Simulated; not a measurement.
Task: Excited configurations of the nobelium ion No2+: one electron is placed in a higher orbital outside [Rn] 5f13. The ground configuration is [Rn] 5f14. Calculated with a radial shooting solver on a logarithmic mesh with Libxc functionals: scalar-relativistic Kohn-Sham, PBEsol, spin-polarised, spherical densities, finite nucleus; open shells are filled with parallel spins first (spin-orbit coupling, left out, can overturn this in heavy ions); Fermi nuclear charge, rms radius 5.9 fm (estimated from 0.836 A^(1/3) + 0.57 fm). Excitation = E - E(ground); binding = E(ion) - E, where the ion is the core of charge +3; n* = 3/sqrt(2 binding) in atomic units, and the quantum defect is n - n*.

| outer orbital | excitation (eV) | binding (eV) | n* | quantum defect | eigenvalue (eV) | <r> (bohr) |
|---|---|---|---|---|---|---|
| 6d | 9.399 | 19.210 | 2.525 | 3.475 | -14.915 | 2.464 |
| 6f | 20.678 | 7.931 | 3.929 | 2.071 | -6.407 | 5.780 |
| 7p | 13.469 | 15.140 | 2.844 | 4.156 | -12.849 | 3.948 |
| 7d | 19.110 | 9.498 | 3.591 | 3.409 | -7.999 | 5.776 |
| 7f | 23.330 | 5.279 | 4.816 | 2.184 | -4.396 | 9.938 |

Estimate the row for 7s.

Result: excitation (eV) 6.859; binding (eV) 21.750; n* 2.373; quantum defect 4.627; eigenvalue (eV) -18.473; <r> (bohr) 3.003. The Delta-SCF ionisation energy is 28.609 eV (NIST Atomic Spectra Database: 25.8 eV, semi-empirical). Self-interaction in the functional shifts the binding energies and quantum defects, so they are the method's values and not measured ones. Open shells are spherical and high-spin; term and fine-structure splittings are not resolved. Spin-orbit splitting is averaged out at the scalar-relativistic level.

Timing: 8 timed runs behind this took 0.3 to 0.34 s of wall time each (median 0.32 s), on one thread of AMD EPYC 7R43. The hosts were shared, so the times are rough.
